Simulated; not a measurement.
Input (B3LYP-D3(BJ)/def2-TZVP) for AlH in its triplet state, an excited state (the ground state is a singlet):

Input:
```yaml
crystal:
  periodic: [false, false, false]
  atoms:
    - {symbol: Al, position_ang: [-0.00000000, -0.00000000, -0.11472573]}
    - {symbol: H, position_ang: [0.00000000, 0.00000000, 1.49143454]}
basis:
  gaussian:
    orbitals: def2-TZVP
hamiltonian:
  xc: b3lyp
  dispersion: d3bj
magnetization: {spin_polarized: true, initial_magnetization: 2}
phonons: {temperatures: {t_min: 298.15, t_max: 298.15, t_step: 100}}
```

Output:

```
WARN dft: RAYON_NUM_THREADS=1 ignored (pool sized by the plan → 1); use --threads N
Functional definition: B3LYP
integrals: 0.00 GiB planned
303 factors; their error is unknown
mean field: 0.09 GiB planned
mean field evaluation 1: about -6610.0876 eV, gradient 7.1e0 eV
mean field evaluation 2: about -6610.2410 eV, gradient 5.7e0 eV
mean field evaluation 4: about -6610.6212 eV, gradient 2.6e-1 eV
mean field evaluation 8: about -6610.6308 eV, gradient 4.2e-3 eV
mean field evaluation 16: about -6610.6319 eV, gradient 4.6e-2 eV
mean field -6610.63077949 eV, -242.9362002998 hartree, gradient 1.3e-5 eV, S^2 2.003786; 1 other end points of the search recorded, 0 dependent functions left out
the calculation of the forces begins
reference -6610.63095015 eV, -242.9362065714 hartree; 8, 6 occupied and 35, 37 virtual orbitals, 303 factors
these checks for a lower state are left out or cut short: stability, starts, cluster_reference, orbital_swaps, neighbouring_geometries, increment
integrals: 0.00 GiB planned
303 factors; their error is unknown
mean field: 0.09 GiB planned
mean field -6610.63077949 eV, -242.9362002997 hartree, gradient 5.2e-7 eV, S^2 2.003786; 0 other end points of the search recorded, 0 dependent functions left out
the calculation of the forces begins
reference -6610.63095015 eV, -242.9362065713 hartree; 8, 6 occupied and 35, 37 virtual orbitals, 303 factors
these checks for a lower state are left out or cut short: stability, starts, cluster_reference, orbital_swaps, neighbouring_geometries, increment
integrals: 0.00 GiB planned
303 factors; their error is unknown
mean field: 0.09 GiB planned
mean field evaluation 32: about -6610.6308 eV, gradient 2.3e-2 eV
mean field -6610.63077949 eV, -242.9362002997 hartree, gradient 5.2e-7 eV, S^2 2.003786; 0 other end points of the search recorded, 0 dependent functions left out
the calculation of the forces begins
reference -6610.63095015 eV, -242.9362065713 hartree; 8, 6 occupied and 35, 37 virtual orbitals, 303 factors
these checks for a lower state are left out or cut short: stability, starts, cluster_reference, orbital_swaps, neighbouring_geometries, increment
integrals: 0.00 GiB planned
303 factors; their error is unknown
mean field: 0.09 GiB planned
mean field -6610.63077949 eV, -242.9362002997 hartree, gradient 6.6e-7 eV, S^2 2.003786; 0 other end points of the search recorded, 0 dependent functions left out
the calculation of the forces begins
reference -6610.63095015 eV, -242.9362065713 hartree; 8, 6 occupied and 35, 37 virtual orbitals, 303 factors
these checks for a lower state are left out or cut short: stability, starts, cluster_reference, orbital_swaps, neighbouring_geometries, increment
integrals: 0.00 GiB planned
303 factors; their error is unknown
mean field: 0.09 GiB planned
mean field -6610.63077949 eV, -242.9362002997 hartree, gradient 6.6e-7 eV, S^2 2.003786; 0 other end points of the search recorded, 0 dependent functions left out
the calculation of the forces begins
reference -6610.63095015 eV, -242.9362065713 hartree; 8, 6 occupied and 35, 37 virtual orbitals, 303 factors
these checks for a lower state are left out or cut short: stability, starts, cluster_reference, orbital_swaps, neighbouring_geometries, increment
integrals: 0.00 GiB planned
303 factors; their error is unknown
mean field: 0.09 GiB planned
mean field -6610.63074888 eV, -242.9361991747 hartree, gradient 1.1e-6 eV, S^2 2.003753; 0 other end points of the search recorded, 0 dependent functions left out
the calculation of the forces begins
reference -6610.63091952 eV, -242.9362054459 hartree; 8, 6 occupied and 35, 37 virtual orbitals, 303 factors
these checks for a lower state are left out or cut short: stability, starts, cluster_reference, orbital_swaps, neighbouring_geometries, increment
integrals: 0.00 GiB planned
303 factors; their error is unknown
mean field: 0.09 GiB planned
mean field evaluation 64: about -6610.6307 eV, gradient 8.0e-7 eV
mean field -6610.63074279 eV, -242.9361989511 hartree, gradient 8.0e-7 eV, S^2 2.003819; 0 other end points of the search recorded, 0 dependent functions left out
the calculation of the forces begins
reference -6610.63091346 eV, -242.9362052231 hartree; 8, 6 occupied and 35, 37 virtual orbitals, 303 factors
these checks for a lower state are left out or cut short: stability, starts, cluster_reference, orbital_swaps, neighbouring_geometries, increment
integrals: 0.00 GiB planned
303 factors; their error is unknown
mean field: 0.09 GiB planned
mean field -6610.63077949 eV, -242.9362002997 hartree, gradient 5.2e-7 eV, S^2 2.003786; 0 other end points of the search recorded, 0 dependent functions left out
the calculation of the forces begins
reference -6610.63095015 eV, -242.9362065713 hartree; 8, 6 occupied and 35, 37 virtual orbitals, 303 factors
these checks for a lower state are left out or cut short: stability, starts, cluster_reference, orbital_swaps, neighbouring_geometries, increment
integrals: 0.00 GiB planned
303 factors; their error is unknown
mean field: 0.09 GiB planned
mean field -6610.63077949 eV, -242.9362002997 hartree, gradient 5.2e-7 eV, S^2 2.003786; 0 other end points of the search recorded, 0 dependent functions left out
the calculation of the forces begins
reference -6610.63095015 eV, -242.9362065713 hartree; 8, 6 occupied and 35, 37 virtual orbitals, 303 factors
these checks for a lower state are left out or cut short: stability, starts, cluster_reference, orbital_swaps, neighbouring_geometries, increment
integrals: 0.00 GiB planned
303 factors; their error is unknown
mean field: 0.09 GiB planned
mean field -6610.63077949 eV, -242.9362002997 hartree, gradient 6.6e-7 eV, S^2 2.003786; 0 other end points of the search recorded, 0 dependent functions left out
the calculation of the forces begins
reference -6610.63095015 eV, -242.9362065713 hartree; 8, 6 occupied and 35, 37 virtual orbitals, 303 factors
these checks for a lower state are left out or cut short: stability, starts, cluster_reference, orbital_swaps, neighbouring_geometries, increment
integrals: 0.00 GiB planned
303 factors; their error is unknown
mean field: 0.09 GiB planned
mean field -6610.63077949 eV, -242.9362002997 hartree, gradient 6.6e-7 eV, S^2 2.003786; 0 other end points of the search recorded, 0 dependent functions left out
the calculation of the forces begins
reference -6610.63095015 eV, -242.9362065713 hartree; 8, 6 occupied and 35, 37 virtual orbitals, 303 factors
these checks for a lower state are left out or cut short: stability, starts, cluster_reference, orbital_swaps, neighbouring_geometries, increment
integrals: 0.00 GiB planned
303 factors; their error is unknown
mean field: 0.09 GiB planned
mean field evaluation 96: about -6610.6307 eV, gradient 1.7e-5 eV
mean field -6610.63074279 eV, -242.9361989511 hartree, gradient 8.0e-7 eV, S^2 2.003819; 0 other end points of the search recorded, 0 dependent functions left out
the calculation of the forces begins
reference -6610.63091346 eV, -242.9362052231 hartree; 8, 6 occupied and 35, 37 virtual orbitals, 303 factors
these checks for a lower state are left out or cut short: stability, starts, cluster_reference, orbital_swaps, neighbouring_geometries, increment
integrals: 0.00 GiB planned
303 factors; their error is unknown
mean field: 0.09 GiB planned
mean field -6610.63074888 eV, -242.9361991747 hartree, gradient 1.1e-6 eV, S^2 2.003753; 0 other end points of the search recorded, 0 dependent functions left out
the calculation of the forces begins
reference -6610.63091952 eV, -242.9362054459 hartree; 8, 6 occupied and 35, 37 virtual orbitals, 303 factors
Total energy: -6610.65500930 eV, -242.9370907290 hartree
Atom 0 at    -0.000000    -0.000000    -0.114726 Å, force    -0.000000     0.000000    -0.000021 eV/Å
Atom 1 at     0.000000     0.000000     1.491435 Å, force     0.000000    -0.000000     0.000021 eV/Å
Dipole moment:    -0.000000     0.000000    -0.120108 e Å
Vibrations: 1736.26 cm⁻¹, zero-point energy 0.107634 eV
```
